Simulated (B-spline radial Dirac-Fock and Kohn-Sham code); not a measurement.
In the model described below, an L2 (2p1/2) vacancy in atomic thorium, configuration [Rn] 6d2 7s2, lives for 0.085 fs, which corresponds to a natural width of 7.73 eV. Out of 1000 such holes, about 491 decay by emitting a photon, 109 by a Coster-Kronig transition that moves the hole within the L shell, and the rest by ordinary Auger emission. The strongest X-ray line is Lβ1 (L2-M4) at 16199.6 eV, with 77 % of the radiative rate. The strongest electron group is L2-M4M5 near 12759 eV, with 14 % of the non-radiative rate. The Coster-Kronig yields by final subshell (the deeper hole where both stay in the shell) are L3 0.109. The recommended width for the element is 8.50 eV (Campbell and Papp 2001).

Model: a relativistic independent-particle model: LDA orbitals of the hole state, radiative multipoles to third order, Auger rates from the Coulomb interaction with a continuum orbital, Dirac-Fock energies. Program: a B-spline atomic structure program.

Values without a named source are computed, but for edge energies of neutral atoms, which are taken from tables.
